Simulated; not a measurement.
Relaxations of different proposals for one formula. CH7Si2 (charge -1). Multiplicity 1 throughout.

Level of theory: PBE0-D3(BJ)/def2-TZVPD, restricted as run.

```json
[
 {"": "A", "start": "[SiH2-]C[SiH3]", "first stationary point": "minimum", "final structure": "same bonds", "point group": "Cs", "ΔE (kcal/mol)": "11.5"},
 {"": "B", "start": "[SiH3][CH-][SiH3]", "first stationary point": "minimum", "final structure": "same bonds", "point group": "Cs", "ΔE (kcal/mol)": "12.3"},
 {"": "C", "start": "C[SiH2][SiH2-]", "first stationary point": "minimum", "final structure": "same bonds", "point group": "Cs", "ΔE (kcal/mol)": "0.0"},
 {"": "D", "start": "C[SiH-][SiH3]", "first stationary point": "minimum", "final structure": "same bonds", "point group": "C1", "ΔE (kcal/mol)": "5.2"},
 {"": "E", "start": "[CH2-][SiH2][SiH3]", "first stationary point": "minimum", "final structure": "same bonds", "point group": "C1", "ΔE (kcal/mol)": "26.7"}
]
```

ΔE is the electronic energy of the final structure above the lowest one found. Bonds are judged by distance (1.2 times the sum of covalent radii, 1.32 for bridging hydrogen, 1.5 where pieces are held stiffly; atoms across a flat four-ring of two O, N, S or halogen bridges, and doubly bridged s-block atoms, are not joined). An optimiser finds the nearest stationary point, so a lower structure may exist. Each isomer stands in the conformation that its start led to.
